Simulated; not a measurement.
[closo-1-CB6 (H on C)]- (CH7B6⁻), relaxed as a singlet with RKS PBE-D4/def2-SVPD, starting from the GFN2-xTB geometry. Force threshold 0.02 eV/Å.

Another isomer (singlet) lies 1.28 eV lower at PBE0-D4/def2-TZVPD; other spin states weren't run for this one.

Start:

```xyz
14

B    -0.754   -0.985    0.615
B    -1.160   -0.178   -0.736
B     1.114    0.807    0.148
B    -0.005    0.930   -1.025
B    -0.619    0.825    0.680
B     0.652   -0.377    1.162
C     0.489   -0.649   -0.534
H    -1.244   -2.018    0.975
H    -1.994   -0.526   -1.524
H     1.039   -1.380   -1.136
H     2.209    1.296    0.110
H     0.141    1.522   -2.057
H    -1.222    1.626    1.340
H     1.355   -0.894    1.984
```

(1) Estimate the energy that the relaxation releases and the steps that it takes.

(2) Does the start keep its bonding and symmetry?

(3) Predict the relaxed structure.

## Answers

(1) 7.5 kJ/mol, in 4 steps; 6 s on 4 threads of Intel Xeon on a shared host. No frequencies were taken in this run, so the end may be a saddle point.

(2) By distances, no bond broke or formed. The bond that changes most is B1–B2, from 1.63 to 1.65 Å (atoms count from 1). Point group C5v at the start, C5v at the end, both within 0.05 Å.

(3) 
```xyz
14

B    -0.753   -1.015    0.611
B    -1.164   -0.195   -0.759
B     1.143    0.803    0.137
B     0.007    0.928   -1.053
B    -0.610    0.811    0.668
B     0.673   -0.398    1.165
C     0.499   -0.662   -0.545
H    -1.286   -2.027    1.015
H    -2.050   -0.508   -1.528
H     1.053   -1.398   -1.152
H     2.229    1.344    0.134
H     0.123    1.576   -2.072
H    -1.222    1.624    1.337
H     1.358   -0.883    2.042
```
Bond lengths: 10 × B–B 1.65 to 1.83 Å; 5 × B–C 1.74 Å; 6 × B–H 1.21 to 1.22 Å; 1 × C–H 1.10 Å.
